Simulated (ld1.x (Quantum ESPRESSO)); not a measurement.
## Pseudopotential generation for U: PAW, LDA (PZ), scalar-relativistic.

ld1.x (Quantum ESPRESSO) 7.5 input, shortened:

```
&input
   title='U', zed=92., rel=1, dft='PZ', iswitch=3,
   config='[Rn] 5f3 6d1 7s2 7p0'
 /
 &inputp
   pseudotype=3, lpaw=.true., tm=.true., lloc=-1, rcloc=1.15,
   nlcc=.false.,
   which_augfun='PSQ', rmatch_augfun_nc=.true.
 /
8
7S  1  0   2.00   0.00  2.60  3.40  0.0
7S  1  0   0.00   1.25  2.60  3.40  0.0
6P  2  1   6.00   0.00  2.55  3.35  0.0
7P  3  1   0.00   0.00  2.55  3.35  0.0
6D  3  2   1.00   0.00  0.75  1.05  0.0
6D  3  2   0.00   5.10  0.75  1.05  0.0
5F  4  3   3.00   0.00  1.30  1.70  0.0
5F  4  3   0.00   1.50  1.30  1.70  0.0
 &test
   configts(1)='5f3 6p6 6d1 7s2 7p0'
 /
```

All-electron outer shells of the reference configuration (LDA (PZ), scalar-relativistic, ld1.x):

```json
{"shell": "5d", "level (eV)": "-99.00", "outermost node (bohr)": "0.43", "outermost maximum (bohr)": "0.80"}
{"shell": "6s", "level (eV)": "-48.09", "outermost node (bohr)": "0.78", "outermost maximum (bohr)": "1.35"}
{"shell": "6p", "level (eV)": "-23.37", "outermost node (bohr)": "0.89", "outermost maximum (bohr)": "1.61"}
{"shell": "7s", "level (eV)": "-4.40", "outermost node (bohr)": "1.75", "outermost maximum (bohr)": "3.46"}
{"shell": "5f", "level (eV)": "-3.48", "outermost node (bohr)": "0.44", "outermost maximum (bohr)": "1.07"}
{"shell": "6d", "level (eV)": "-2.47", "outermost node (bohr)": "1.07", "outermost maximum (bohr)": "2.41"}
{"shell": "7p", "level (eV)": "-1.22", "outermost node (bohr)": "2.22", "outermost maximum (bohr)": "4.97"}
```

(1) Is a potential produced?

Answers

(1) No. ld1.x (Quantum ESPRESSO) 7.5 stopped with "compute_chi: chi too large beyond r_c": the function χ = (ε − T − V_loc)φ does not vanish beyond the cutoff radius. The 6d radius of 1.05 bohr lies inside the outermost node of the all-electron wave at 1.07 bohr.

Timing: the calculation behind this lasted 0.13 s of wall time on one thread (processor not recorded).
